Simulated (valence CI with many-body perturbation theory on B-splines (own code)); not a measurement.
E1 transitions of Bh⁹²⁺

Calculated by relativistic CI+MBPT: five valence electrons over a frozen Dirac-Fock core [Ne], radial functions for each j: 11 s, 11 p, 10 d, 8 f, 5 g, 2 h, with the one-electron correlation potential Σ1 (screened to all orders), the two-electron term Σ2, the three-electron term Σ3, Breit, model QED; selected single and double excitations, second order for the rest, scaled by the run's own slope (own B-spline code, finite nucleus).

The last digits are not significant, and no measured levels were compared; by estimate large intervals hold to a few tenths of a per cent, small ones and those within an open d or f shell to about a per cent. Among the levels kept, up to 3900 cm⁻¹ of a level comes from second order outside the variational space, and about a tenth of that is noise between levels of different J, which matters for small intervals.

Lines 51 to 100 of 567 in falling wavelength, among levels below 48455 × 10³ cm⁻¹, chosen from the strongest by gf and those to the six lowest levels. Wavelengths and rates use the calculated energies. Electric multipoles are in the length gauge, E1 and E2 with the static RPA response of the core. Weak lines are less certain than strong ones. Lines between different terms over intervals too small for the method are left out, as are lines whose strength nearly cancels. Where a level lies close to another of its J and parity, the split of strength between their lines is uncertain. The highest levels of a list are the least certain.

Levels are named by their leading jj configuration (3d3/2^4 stands for four electrons in 3d with j = 3/2), which in mixed levels can hold well under half, so a name can repeat and another be missing. Letters in brackets count levels of one name in rising energy.

| λ vac (Å) | Upper | Lower | A (s⁻¹) | log gf | Branch % |
| --- | --- | --- | --- | --- | --- |
| 33.08 | (3s^2 3p1/2 3p3/2 3d3/2) J=1/2 [b] | (3s^2 3p1/2 3p3/2^2) J=3/2 | 1.52e+10 | -2.30 | 0.4 |
| 32.91 | (3s^2 3p1/2 3p3/2 3d3/2) J=3/2 [b] | (3s^2 3p1/2 3p3/2^2) J=3/2 | 1.13e+09 | -3.13 | 0.0 |
| 32.70 | (3p1/2^2 3p3/2 3d3/2^2) J=3/2 | (3s 3p1/2 3p3/2 3d3/2^2) J=5/2 [a] | 1.24e+11 | -1.10 | 2.6 |
| 30.48 | (3p1/2^2 3p3/2^2 3d3/2) J=5/2 | (3s 3p1/2 3p3/2^2 3d3/2) J=7/2 [a] | 8.53e+10 | -1.15 | 0.1 |
| 29.45 | (3s^2 3p1/2 3p3/2 3d3/2) J=1/2 [c] | (3s^2 3p1/2 3p3/2^2) J=1/2 | 1.02e+10 | -2.58 | 0.0 |
| 29.40 | (3s^2 3p1/2 3p3/2 3d3/2) J=5/2 [b] | (3s^2 3p1/2 3p3/2^2) J=5/2 | 9.06e+09 | -2.15 | 0.0 |
| 28.88 | (3s^2 3p1/2 3p3/2 3d3/2) J=3/2 [c] | (3s^2 3p1/2 3p3/2^2) J=1/2 | 4.03e+09 | -2.70 | 0.0 |
| 28.34 | (3s^2 3p1/2 3p3/2 3d3/2) J=5/2 [b] | (3s^2 3p1/2 3p3/2^2) J=3/2 | 2.17e+09 | -2.80 | 0.0 |
| 27.23 | (3s^2 3p1/2 3p3/2 3d3/2) J=3/2 [c] | (3s^2 3p1/2 3p3/2^2) J=5/2 | 1.97e+10 | -2.06 | 0.0 |
| 26.78 | (3s^2 3p1/2 3p3/2 3d3/2) J=1/2 [c] | (3s^2 3p1/2 3p3/2^2) J=3/2 | 2.13e+10 | -2.34 | 0.0 |
| 26.31 | (3s^2 3p1/2 3p3/2 3d3/2) J=3/2 [c] | (3s^2 3p1/2 3p3/2^2) J=3/2 | 2.40e+09 | -3.00 | 0.0 |
| 16.81 | (3s 3p1/2^2 3d5/2^2) J=7/2 | (3s^2 3p1/2 3d3/2 3d5/2) J=5/2 [c] | 5.56e+11 | -0.72 | 11.9 |
| 15.74 | (3s^2 3p1/2 3p3/2 3d5/2) J=3/2 [a] | (3s^2 3p1/2 3p3/2^2) J=1/2 | 1.31e+10 | -2.71 | 0.7 |
| 15.67 | (3s^2 3p1/2 3p3/2 3d5/2) J=7/2 [a] | (3s^2 3p1/2 3p3/2^2) J=5/2 | 6.89e+09 | -2.69 | 10.6 |
| 15.63 | (3s 3p1/2^2 3d5/2^2) J=9/2 | (3s^2 3p1/2 3d3/2 3d5/2) J=7/2 [a] | 2.53e+11 | -1.03 | 5.7 |
| 15.56 | (3s 3p1/2^2 3d3/2 3d5/2) J=7/2 [b] | (3s 3p1/2^2 3p3/2 3d3/2) J=5/2 [b] | 1.18e+12 | -0.47 | 45.6 |
| 15.37 | (3s^2 3p3/2^2 3d5/2) J=1/2 | (3s^2 3p3/2^3) J=3/2 | 1.06e+12 | -1.12 | 68.7 |
| 15.37 | (3s 3p1/2^2 3d5/2^2) J=5/2 | (3s 3p1/2^2 3p3/2 3d5/2) J=3/2 [b] | 6.83e+11 | -0.84 | 13.7 |
| 15.34 | (3s 3p1/2^2 3d5/2^2) J=9/2 | (3s 3p1/2^2 3p3/2 3d5/2) J=7/2 [b] | 4.33e+11 | -0.82 | 9.7 |
| 15.33 | (3s^2 3p1/2 3d5/2^2) J=3/2 | (3s^2 3p1/2 3p3/2 3d5/2) J=1/2 | 1.12e+12 | -0.80 | 20.2 |
| 15.23 | (3s^2 3p1/2 3p3/2 3d5/2) J=3/2 [a] | (3s^2 3p1/2 3p3/2^2) J=5/2 | 1.70e+11 | -1.63 | 8.6 |
| 15.21 | (3s^2 3p3/2 3d3/2 3d5/2) J=3/2 [a] | (3s^2 3p3/2^2 3d3/2) J=1/2 | 6.52e+11 | -1.04 | 0.4 |
| 15.21 | (3s^2 3p1/2 3d5/2^2) J=9/2 | (3s^2 3p1/2 3p3/2 3d5/2) J=7/2 [b] | 3.26e+12 | 0.05 | 72.0 |
| 15.20 | (3s^2 3p1/2 3d5/2^2) J=7/2 | (3s^2 3p1/2 3p3/2 3d5/2) J=5/2 [b] | 3.38e+12 | -0.03 | 64.5 |
| 15.20 | (3s^2 3p1/2 3d5/2^2) J=5/2 | (3s^2 3p1/2 3p3/2 3d5/2) J=3/2 [b] | 1.29e+12 | -0.57 | 25.1 |
| 15.20 | (3s 3p1/2^2 3d5/2^2) J=7/2 | (3s^2 3p1/2 3d3/2 3d5/2) J=5/2 [b] | 1.53e+12 | -0.37 | 32.7 |
| 15.13 | (3s^2 3p3/2 3d3/2 3d5/2) J=9/2 [a] | (3s^2 3p3/2^2 3d3/2) J=7/2 | 4.97e+11 | -0.77 | 0.3 |
| 15.13 | (3s^2 3p1/2 3p3/2 3d5/2) J=5/2 [a] | (3s^2 3p1/2 3p3/2^2) J=5/2 | 1.08e+12 | -0.65 | 63.7 |
| 15.07 | (3s^2 3p1/2 3d3/2 3d5/2) J=7/2 [a] | (3s^2 3p1/2 3p3/2 3d3/2) J=7/2 | 4.93e+11 | -0.87 | 8.6 |
| 15.06 | (3s^2 3p3/2 3d3/2 3d5/2) J=3/2 [a] | (3s^2 3p3/2^2 3d3/2) J=3/2 [a] | 6.44e+11 | -1.06 | 0.4 |
| 15.04 | (3s^2 3p1/2 3d3/2 3d5/2) J=5/2 [c] | (3s^2 3p1/2 3p3/2 3d3/2) J=3/2 [c] | 2.30e+12 | -0.33 | 1.2 |
| 15.04 | (3s 3p1/2^2 3p3/2 3d5/2) J=3/2 [a] | (3s^2 3p1/2 3p3/2 3d3/2) J=3/2 [a] | 6.61e+11 | -1.05 | 9.1 |
| 15.03 | (3s 3p1/2 3p3/2^2 3d5/2) J=3/2 [b] | (3s 3p1/2 3p3/2^3) J=5/2 | 1.17e+12 | -0.80 | 3.8 |
| 14.99 | (3s 3p1/2^2 3d5/2^2) J=9/2 | (3s 3p1/2^2 3p3/2 3d5/2) J=7/2 [a] | 2.37e+12 | -0.10 | 52.9 |
| 14.98 | (3s 3p1/2^2 3d5/2^2) J=3/2 | (3s 3p1/2^2 3p3/2 3d5/2) J=3/2 [b] | 6.10e+11 | -1.09 | 11.8 |
| 14.98 | (3s 3p1/2^2 3d3/2 3d5/2) J=3/2 [b] | (3s 3p1/2^2 3p3/2 3d3/2) J=1/2 [b] | 6.24e+11 | -1.08 | 23.6 |
| 14.94 | (3s^2 3p1/2 3p3/2 3d5/2) J=3/2 [a] | (3s^2 3p1/2 3p3/2^2) J=3/2 | 1.50e+12 | -0.70 | 75.9 |
| 14.93 | (3s 3p1/2^2 3d5/2^2) J=3/2 | (3s 3p1/2^2 3p3/2 3d5/2) J=1/2 | 9.03e+11 | -0.92 | 17.5 |
| 14.92 | (3s^2 3p1/2 3d5/2^2) J=5/2 | (3s^2 3p1/2 3p3/2 3d5/2) J=7/2 [b] | 6.57e+11 | -0.88 | 12.8 |
| 14.92 | (3s^2 3p3/2 3d3/2 3d5/2) J=5/2 [a] | (3s^2 3p3/2^2 3d3/2) J=5/2 | 9.89e+11 | -0.70 | 0.9 |
| 14.92 | (3s 3p1/2^2 3d5/2^2) J=7/2 | (3s^2 3p1/2 3d3/2 3d5/2) J=5/2 [a] | 8.57e+11 | -0.64 | 18.4 |
| 14.91 | (3s^2 3p3/2 3d3/2 3d5/2) J=5/2 [c] | (3s^2 3p3/2^2 3d3/2) J=3/2 [b] | 3.56e+11 | -1.15 | 0.2 |
| 14.90 | (3s 3p1/2 3p3/2^2 3d5/2) J=3/2 [c] | (3s 3p1/2 3p3/2^3) J=1/2 | 7.05e+11 | -1.03 | 2.8 |
| 14.85 | (3s^2 3p3/2 3d3/2 3d5/2) J=3/2 [b] | (3s^2 3p3/2^2 3d3/2) J=3/2 [b] | 1.68e+12 | -0.65 | 1.4 |
| 14.85 | (3s 3p1/2^2 3d3/2 3d5/2) J=5/2 [b] | (3s 3p1/2^2 3p3/2 3d3/2) J=3/2 [b] | 1.07e+12 | -0.67 | 41.5 |
| 14.85 | (3s 3p1/2 3p3/2^2 3d5/2) J=1/2 [c] | (3s 3p1/2 3p3/2^3) J=3/2 [b] | 1.35e+12 | -1.05 | 3.6 |
| 14.84 | (3s^2 3p1/2 3p3/2 3d5/2) J=5/2 [a] | (3s^2 3p1/2 3p3/2^2) J=3/2 | 5.28e+11 | -0.98 | 31.1 |
| 14.83 | (3s 3p1/2^2 3p3/2 3d5/2) J=5/2 | (3s 3p1/2^2 3p3/2^2) J=5/2 | 1.59e+12 | -0.50 | 17.4 |
| 14.83 | (3s^2 3p3/2 3d3/2 3d5/2) J=7/2 [b] | (3s^2 3p3/2^2 3d3/2) J=7/2 | 1.67e+12 | -0.36 | 1.8 |
| 14.82 | (3s 3p1/2 3p3/2^2 3d5/2) J=5/2 [a] | (3s 3p1/2 3p3/2^3) J=3/2 [a] | 4.35e+11 | -1.07 | 1.9 |

(1) How does gf follow from A for the line at 15.56 Å?

Answers

(1) gf = 1.4992 × (2J+1)_upper × A / σ², with σ = 6428412 cm⁻¹ and 2J+1 = 8: gf = 0.342.

Cost: the run behind this took 2.5 min of wall time on one thread of Arm Neoverse V1. The host was shared with other jobs, which can slow a run.
